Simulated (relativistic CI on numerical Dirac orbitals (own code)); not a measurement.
# Sensitivity of the levels of Bh58+ to α and to the nuclear radius

Calculated at this level of theory: Dirac-Coulomb-Breit CI, separate exchange-only KLI orbitals for each configuration, derivatives by finite differences, unscaled Slater integrals, QED left out (own radial code, finite nucleus).

CI space (outside the closed core [Ar] 3d10 4p6): 4s²4d¹⁰4f³, 4s²4d¹⁰4f²5s, 4s²4d¹⁰4f²5p, 4s²4d¹⁰4f5s², 4s4d¹⁰4f⁴, 4s²4d¹⁰4f5s5p, 4s²4d¹⁰4f²5d, 4s²4d⁹4f²5s². Levels of other configurations are missing.

With x = (α/α₀)² − 1 an excitation energy changes as ω = ω₀ + qx; K = 2q/ω₀ is the relative enhancement. Terms are leading LS components, so labels can repeat. The field-shift factor is F = δν/δ⟨r²⟩ for the transition from the lowest level.

Lowest level 4s²4d¹⁰4f³ ⁴I°9/2.

```
             Level  ω₀ (cm⁻¹)  q (cm⁻¹)      K  F (GHz/fm²)
 4s²4d¹⁰4f³ ²D°3/2      82642      4226  0.102          4.8
 4s²4d¹⁰4f³ ⁴G°5/2     134688      9153  0.136         8.77
4s²4d¹⁰4f³ ⁴I°11/2     259093    260100   2.01         68.6
 4s²4d¹⁰4f³ ²G°9/2     300224    256800   1.71           70
4s²4d¹⁰4f³ ²K°13/2     328493    262300    1.6         73.1
 4s²4d¹⁰4f³ ⁴F°5/2     333337    263200   1.58         72.8
 4s²4d¹⁰4f³ ⁴S°3/2     335895    264500   1.57           73
 4s²4d¹⁰4f³ ²G°7/2     336027    260900   1.55         72.7
4s²4d¹⁰4f³ ²L°15/2     364989    258100   1.41         74.4
 4s²4d¹⁰4f³ ⁴G°7/2     375177    269200   1.43         76.3
 4s²4d¹⁰4f³ ⁴D°5/2     397792    261100   1.31         75.6
 4s²4d¹⁰4f³ ⁴D°1/2     397811    262600   1.32         76.2
4s²4d¹⁰4f³ ²I°11/2     398831    259100    1.3         75.9
 4s²4d¹⁰4f³ ⁴D°3/2     398874    261000   1.31         75.8
 4s²4d¹⁰4f³ ²H°9/2     432270    274300   1.27         80.8
4s²4d¹⁰4f³ ⁴I°13/2     549236    512300   1.87          137
 4s²4d¹⁰4f³ ⁴D°7/2     555323    302900   1.09           93
 4s²4d¹⁰4f³ ²H°9/2     592907    518600   1.75          141
4s²4d¹⁰4f³ ⁴I°15/2     601719    518500   1.72          142
4s²4d¹⁰4f³ ²H°11/2     604389    516700   1.71          141
 4s²4d¹⁰4f³ ⁴F°7/2     608620    516600    1.7          141
 4s²4d¹⁰4f³ ⁴S°3/2     619364    522600   1.69          142
 4s²4d¹⁰4f³ ²D°5/2     643608    523400   1.63          144
```

At this charge energies of transitions that change n are usually good to better than 1 %, and those within a shell (Δn = 0) to a few per cent.
